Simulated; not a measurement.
Sn35+, configuration [He] 2s2 2p4 3s2 3p3 3d2 (not the ground configuration).

Method: scalar-relativistic Kohn-Sham, LDA (Slater exchange, Perdew-Zunger correlation), spin-polarised, spherical densities, finite nucleus; open shells are filled with parallel spins first (spin-orbit coupling, left out, can overturn this in heavy ions); Fermi nuclear charge, rms radius 4.6519 fm; computed with a radial shooting solver on a logarithmic mesh with Libxc functionals.

Energy parts (eV):
part                       energy
total                 -133271.646
kinetic                140264.846
electron-nucleus      -289147.460
Hartree                 18015.673
exchange-correlation    -2404.704

Orbitals (lengths in bohr, moments of r in powers of bohr):
| orbital | occ. | eigenvalue (eV) | <1/r> |
|---|---|---|---|
| 1s up | 1 | -31314.83 | 53.06 |
| 1s down | 1 | -31284.76 | 53.09 |
| 2s up | 1 | -6467.066 | 12.43 |
| 2s down | 1 | -6421.551 | 12.42 |
| 2p up | 3 | -6071.805 | 11.94 |
| 2p down | 1 | -6020.431 | 11.93 |
| 3s up | 1 | -2473.937 | 4.999 |
| 3s down | 1 | -2440.092 | 4.962 |
| 3p up | 3 | -2345.380 | 4.830 |
| 3p down | 0 | -2309.808 | 4.797 |
| 3d up | 2 | -2186.171 | 4.660 |
| 3d down | 0 | -2148.682 | 4.636 |

The highest occupied level is 3d up at -2186.2 eV. The configuration is held as typed, so some empty levels lie below it. The electron density at the nucleus is 1.976e+05 e/bohr^3 (large components only). The spin density at the nucleus is -33.6 e/bohr^3 (1s -106.2, 2s 32.6, 3s 40.0). Spin moment in Bohr magnetons: 7. Summed over all electrons, <r^2> = 0.7335 bohr^2, which gives a Langevin (diamagnetic) susceptibility term of -0.581 x 10^-6 cm^3/mol.

Run time: the run behind this took 0.12 s on one thread (processor not recorded).
